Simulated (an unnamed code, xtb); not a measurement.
**Relative energy of two isomers of C4H7NOS2**

Structure a is `NC(=O)C1SCCS1`, a singlet and structure b is `NC(=O)[C@@H]1CSCS1`, a singlet. Both are isolated molecules in the gas phase, relaxed with B3LYP/def2-SVP, each in the lowest conformer that the search found.

Estimate E(b) − E(a) at the level CCSD(T)/def2-SVP + ΔMP2/def2-TZVPP.

Calculated at CCSD(T)/def2-SVP + ΔMP2/def2-TZVPP: E(b) − E(a) = −0.131 eV, so structure b lies lower.

The same difference at several levels:

| level | geometry | E(b) − E(a) (eV) | departure from the last row (eV) | job, with rough time for the two |
| --- | --- | --- | --- | --- |
| B3LYP/def2-SVP | B3LYP/def2-SVP | −0.122 | +0.009 | optimisation, 2.2 min |
| HF/def2-SVP | B3LYP/def2-SVP | −0.100 | +0.031 | part of the CCSD(T) run |
| MP2/def2-SVP | B3LYP/def2-SVP | −0.093 | +0.037 | part of the CCSD(T) run |
| CCSD(T)/def2-SVP | B3LYP/def2-SVP | −0.091 | +0.040 | single point |
| CCSD(T)/def2-SVP + ΔMP2/def2-TZVPP | B3LYP/def2-SVP | −0.131 |  | single point, 1.7 min |

As drawn, both hold the same kinds of bond in the same numbers.

The levels shown agree on the order. The largest departure from CCSD(T)/def2-SVP + ΔMP2/def2-TZVPP is that of CCSD(T)/def2-SVP, 0.040 eV. Levels run at GFN2-xTB geometries aren't shown. The last row adds to CCSD(T) the change of the MP2 difference between the two basis sets, here −0.040 eV.

With thermal terms from frequencies at re-optimised GFN2-xTB minima (ideal gas, soft modes damped towards free rotors, one conformer each, 298.15 K, 1 atm): the zero-point term adds −0.007 eV; ΔH is −0.142 and ΔG −0.136 eV.

The correlated steps freeze 16 core orbitals. Mirror images aren't counted in ΔG. Run with the unnamed code, xtb 6.7.1; the last row on 4 threads of Arm Neoverse V1 on a shared host.

Wall times with 15 atoms in the input: unnamed code (10 runs), 0.24 to 70 s each. They ran on 4 threads of Arm Neoverse V1. The times give a sense of scale. The machines were shared with other jobs. The unnamed code was a development build.
